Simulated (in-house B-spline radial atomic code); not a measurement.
Response and correlation along the 102-electron series, closed shell [Rn] 5f14 7s2; the second-order energy is extrapolated in partial waves. Computed with an all-electron radial atomic-structure program (B-spline basis): relativistic RPA and second-order many-body perturbation theory on Dirac-Hartree-Fock.

| ion | Z | dipole polarisability (bohr³) | quadrupole polarisability (bohr⁵) | ratio of RPA to uncoupled dipole | second order correlation energy (Eh) | C6 of two such ions (Eh bohr⁶) |
| --- | --- | --- | --- | --- | --- | --- |
| No | 102 | 142.8 | 2714.7 | 1.3693 | -7.9897 | 2069.42 |
| Lr+ | 103 | 59.602 | 794.43 | 1.1809 | -7.9751 | 628.08 |
| Rf2+ | 104 | 34.21 | 480.01 | 1.0872 | -7.9722 | 296.81 |

Cost: 3 timed runs behind this took 28 to 44 s of wall time each, on one thread (processor not recorded).
